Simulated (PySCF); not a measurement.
# Core levels of `[H][Sn]([H])([CH3])[F]`, CH5FSn

Geometry:
| atom | x (Å) | y (Å) | z (Å) |
| --- | --- | --- | --- |
| Sn1 | 0.554 | -0.753 | 0.314 |
| H2 | 0.421 | -1.077 | 1.991 |
| H3 | 2.166 | -0.806 | -0.260 |
| C4 | -0.529 | 0.979 | -0.314 |
| H5 | -0.094 | 1.879 | 0.143 |
| H6 | -1.580 | 0.889 | -0.004 |
| H7 | -0.481 | 1.070 | -1.408 |
| F8 | -0.320 | -2.266 | -0.548 |

Method: core levels at PBE0/pcJ-1 (dyall-v2z on Sn), no solvent, finite nuclei, PBE0-D3(BJ)/def2-SVP geometry; PySCF integrals, density fitting.

Spinor energies are not binding energies: they lack relaxation and carry the functional's self-interaction error, while the splittings of deep shells compare well with spectra.

(1) List the spinor energies −ε of Sn1 between 25 eV and 9 keV with their spin–orbit splittings (2c X2C, spin–orbit coupling included (SNSO)).

(2) What binding energies does ΔSCF with one localised hole give?

Answers

(1) 
| shell | −ε (eV) | splitting (eV) |
| --- | --- | --- |
| 2s | 4410.0 |  |
| 2p1/2 | 4116.1 | 230.22 |
| 2p3/2 | 3885.9 |  |
| 3s | 861.6 |  |
| 3p1/2 | 742.0 | 42.51 |
| 3p3/2 | 699.5 |  |
| 3d3/2 | 488.7 | 8.64 |
| 3d5/2 | 480.1 |  |
| 4s | 140.93 |  |
| 4p1/2 | 100.65 | 7.67 |
| 4p3/2 | 92.98 |  |
| 4d3/2 | 29.66 | 1.07 |
| 4d5/2 | 28.59 |  |

(2) 
| atom | line | binding energy (eV) | −ε less binding energy (eV) | partner line (eV) |
| --- | --- | --- | --- | --- |
| Sn1 | 3d5/2 | 491.08 | -10.97 | 3d3/2 499.72 |

−ε falls short of the binding energy where the functional's self-interaction lifts the orbital by more than relaxation lowers the ion. The partner line adds the orbital splitting. Absolute values are off by a few eV, shifts between compounds are better.

Cost: the PySCF run behind this (8 atoms in its input) took 61 s of wall time on one thread of Arm Neoverse V1, with a peak memory of 0.97 GiB. The host was shared with other jobs, which can slow a run.
